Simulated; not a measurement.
Reaction (redistribution): `B[SiH](O)C=O` + `P[SiH2][SeH]` → `B[SiH2]C=O` + `OP[SiH2][SeH]`

Program: an electronic-structure code. Geometries: PBE0-D4/def2-TZVP. ΔE: electronic, gas phase. CBS: MP2 limit from def2 TZ/QZ plus the TZ coupled-cluster correction, frozen cores. DFT in def2-TZVPP. B3LYP here is the variant with VWN-RPA as its local correlation; programs differ in this. For Se outer-core shells are correlated without core-valence functions, which leaves a few kJ/mol of doubt a bond. Scalar relativity is left out up to krypton. One conformer a species, not always the lowest.

`B[SiH](O)C=O`:

Z-matrix (Å, degrees):
```
Si
O 1 1.642
C 1 1.932 2 103.7
B 1 1.998 2 116.2 3 -122.7
H 1 1.497 2 112.3 3 112.7
H 2 0.964 1 112.6 3 -7.0
O 3 1.208 1 117.9 2 0.1
H 3 1.114 1 122.6 2 179.0
H 4 1.194 1 123.3 2 -7.0
H 4 1.197 1 118.6 2 173.3
```

`P[SiH2][SeH]`:

Cartesian coordinates in Å:
```
P -0.394 1.081 -1.573
Si -0.556 -0.057 0.358
Se 1.466 -0.976 0.885
H 0.800 1.745 -1.182
H 0.297 0.031 -2.235
H -1.588 -1.114 0.197
H -1.001 0.879 1.422
H 0.976 -1.589 2.128
```

`B[SiH2]C=O`:

Cartesian coordinates in Å:
```
B 0.960 -0.472 -1.287
Si -0.696 -0.158 -0.200
C -0.171 0.561 1.516
O -0.322 -0.023 2.557
H 1.806 0.372 -1.316
H 1.142 -1.468 -1.920
H -1.588 -1.323 0.019
H -1.445 0.941 -0.883
H 0.314 1.568 1.514
```

`OP[SiH2][SeH]`:

Cartesian coordinates in Å:
```
O 0.662 -1.747 -0.937
P 0.472 -0.140 -1.313
Si -0.777 0.506 0.456
Se 0.526 0.625 2.323
H 1.587 -1.986 -1.022
H -0.662 -0.250 -2.171
H -1.380 1.824 0.116
H -1.840 -0.467 0.816
H 1.413 1.636 1.731
```

Question: Is it downhill or uphill in electronic energy at CCSD(T)/CBS, and by how much? (An estimate is asked.)

Answer: the program gave: Uphill: ΔE = +124.7 kJ/mol.

Question: What do these levels give: r2SCAN-D4, B3LYP, CCSD/def2-TZVPP, CCSD(T)/def2-TZVPP, SCS-MP2/def2-QZVPP, MP2/CBS(def2)? (Best estimate.)

Answer: the program gave: r2SCAN-D4 123.8, B3LYP 117.0, CCSD/def2-TZVPP 126.1, CCSD(T)/def2-TZVPP 125.8, SCS-MP2/def2-QZVPP 125.2, MP2/CBS(def2) 129.4 kJ/mol.

Largest T1 diagnostic among the species: 0.016.

From PBE to PBE0 (25 % exact exchange), in def2-TZVPP and without D4, ΔE moves by +5.9 kJ/mol.

Wall times of runs on species here (8 to 10 atoms): PBE0-D4/def2-TZVPP single point (4 runs), 1.6 to 4.5 s each; r2SCAN-D4/def2-TZVPP single point (4 runs), 2.4 to 7.5 s each; MP2/def2-QZVPP single point (4 runs), 13 to 23 s each; PBE0-D4/def2-TZVP relaxation (4 runs), 22 s to 1.7 min each; CCSD(T)/def2-TZVPP single point (4 runs), 55 s to 2.1 min each; PBE0-D4/def2-TZVP vibrational analysis (3 runs), 1.9 to 2.6 min each. They ran on 2 to 4 threads of Arm Neoverse V1 or Intel Xeon Platinum 8488C. The hosts were shared, so the times are rough. The program was a development build.
